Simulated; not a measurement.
Results of a calculation; reference values are marked as such.
Numerical settings for the francium ion Fr+, [Rn]. Code: a radial shooting solver on a logarithmic mesh with Libxc functionals. Model: Dirac Kohn-Sham, PBEsol, spin-unpolarised, spherical densities, point nucleus. The defaults (mesh step 0.008 in ln r, mesh end at 40 bohr or more with all orbitals vanishing there, Anderson mixing 0.5 over 9 steps, residual threshold near 1e-9 with the energy settled to 1e-9 hartree or 1e-11 of itself, here a cap of 78 iterations) give E = -24322.379 hartree and 6p3/2 at -16.200 eV in 14 iterations. Run on one thread of a shared host, so times are rough (Arm Neoverse V1): 0.2 s of CPU time, 0.2 s wall, 14 iterations on 2648 mesh points. Changes against that run (0 stands for a change within the tolerance of the run):

| setting | iterations | converged | E (mhartree) | e(6p3/2) (meV) | CPU (s) |
|---|---|---|---|---|---|
| mesh step in ln r 0.012 | 14 | yes | 0 | 0 | 0.14 |
| mesh step in ln r 0.12 | 4 | no | diverged | - | 0.01 |
| mesh step in ln r 0.02 | 14 | yes | +0.00169 | 0 | 0.09 |
| mesh end (bohr) 400 | 14 | yes | 0 | 0 | 0.2 |
| mesh end (bohr) 3 | 14 | level above zero | +2.27e+03 | +1.86e+04 | 0.16 |
| residual threshold 0.001 | 9 | yes | 0 | +1.9 | 0.15 |
| residual threshold 0.01 | 9 | yes | 0 | +1.9 | 0.16 |
| mixing 1 | 12 | yes | 0 | 0 | 0.18 |
| linear mixing, mixing 1 | 78 | no | +1.07e+06 | +1.45e+04 | 3.5 |
| linear mixing, mixing 0.8 | 54 | yes | 0 | 0 | 0.62 |
| mixing history 2 | 19 | yes | 0 | 0 | 0.23 |
| iteration cap 5 | 5 | no | +0.0406 | -30.5 | 0.09 |

Settled on a wrong energy, with an occupied level pushed above zero by the early mesh end: mesh end (bohr) 3 (+2.27 hartree). Apart from these: no run marked as converged misses the energy by more than 1 mhartree. A mesh that ends early acts as a hard wall.
